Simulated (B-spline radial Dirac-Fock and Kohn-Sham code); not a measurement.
# How the binding energies of Fr⁶⁷⁺ add up

System: francium as Fr⁶⁷⁺ in the configuration [Ar] 3d2; nuclear rms radius 5.6951 fm (A = 223).

Model: Dirac-Fock energy differences between relaxed states, corrected for Breit and QED terms. Program: a radial atomic solver. Electron correlation is not included. Energies are counted from the vacuum level.

All terms are in eV, carry their sign (relaxation lowers the binding energy) and add up to the binding energy; ⟨r⟩ is the mean radius of the orbital in the initial state.

```
subshell  −ε (Koopmans)  relaxation    Breit  self-energy  vacuum polarisation  binding energy  ⟨r⟩ (bohr)
       K       107144.2      -42.43  -397.46      -273.57                63.10        106493.8       0.015
      L1        23934.7      -10.99   -48.47       -43.90                 9.64         23840.9       0.061
      L2        23242.0      -14.46   -77.58        -2.98                 0.93         23147.9       0.050
      L3        20287.1      -11.28   -42.40        -4.14                -0.27         20229.0       0.059
      M1         9248.3       -1.49   -11.42       -11.55                 2.49          9226.3       0.152
      M2         8960.8       -1.90   -18.56        -1.22                 0.29          8939.4       0.142
      M3         8197.1       -1.43   -10.03        -1.37                -0.07          8184.2       0.157
    M4,5         7758.0       -1.95    -5.88         0.27                -0.08          7750.3       0.138
```

For the deepest level, K (1s), the Breit terms make up -0.373 % of the binding energy, QED -0.198 % and orbital relaxation -0.040 %.

Spin-orbit splittings: 2p 2918.9 eV, 3p 755.2 eV.

Going to the tabulated ground configuration of the next ion removes an electron from M4,5 (3d), computed at 7750.3 eV. NIST lists 7850 ± 40 eV as the ionisation energy of this species (theoretical), +99.67 eV from the computed value. Where a p, d or f shell is open in either ion the computed value averages over both j values and all terms, while the table refers to the lowest levels; that difference holds spin-orbit splitting (largest in heavy or highly charged ions), term energies where several electrons share open shells, and correlation, and it can reach 10 % or more.
